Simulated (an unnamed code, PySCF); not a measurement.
System: SnOH, net charge 1, singlet state. SMILES: [OH+]=[Sn]
Geometry: linear, optimised at B3LYP-D3(BJ)/def2-TZVP (unnamed code).

Property: vertical triplet-singlet gap (E(triplet) - E(singlet); each state is the SCF solution reached for its spin), in kcal/mol. Conventions: valence correlation only, UHF/UKS for unpaired electrons, spin-orbit terms neglected. The frozen core is the preceding noble-gas configuration, with the filled d and f shells of earlier blocks. Elements after Kr use the def2 effective core potentials (scalar-relativistic). CBS(X,Y): correlation extrapolated as X^-3; Hartree-Fock from the larger set.

| level | program | vertical triplet-singlet gap (kcal/mol) |
|---|---|---|
| HF/def2-QZVPPD | unnamed code | ___ |
| SVWN5/def2-TZVPD | unnamed code | 121.6 |
| B3LYP/def2-TZVPD | unnamed code | 116.9 |
| BHLYP/def2-TZVPD | unnamed code | 108.4 |
| M06-2X/def2-TZVPD | PySCF | 120.4 |
| wB97M-V/def2-TZVPD | unnamed code | ___ |
| MP2/def2-TZVPPD | unnamed code | 108.7 |
| MP2/CBS(def2-TZVPPD,def2-QZVPPD) | unnamed code | 109.6 |
| SCS-MP2/def2-SVPD | unnamed code | 110.7 |
| SCS-MP2/def2-TZVPPD | unnamed code | 111.7 |
| CCSD/def2-SVPD | unnamed code | 110.8 |
| CCSD/CBS(def2-TZVPPD,def2-QZVPPD) | unnamed code | 110.8 |
| CCSD(T)/CBS(def2-TZVPPD,def2-QZVPPD) | unnamed code | ___ |

**Question.** Some entries are withheld; supply them.

**Answer.** 
- HF/def2-QZVPPD, vertical triplet-singlet gap (kcal/mol): 93.0
- wB97M-V/def2-TZVPD, vertical triplet-singlet gap (kcal/mol): 117.9
- CCSD(T)/CBS(def2-TZVPPD,def2-QZVPPD), vertical triplet-singlet gap (kcal/mol): 111.6
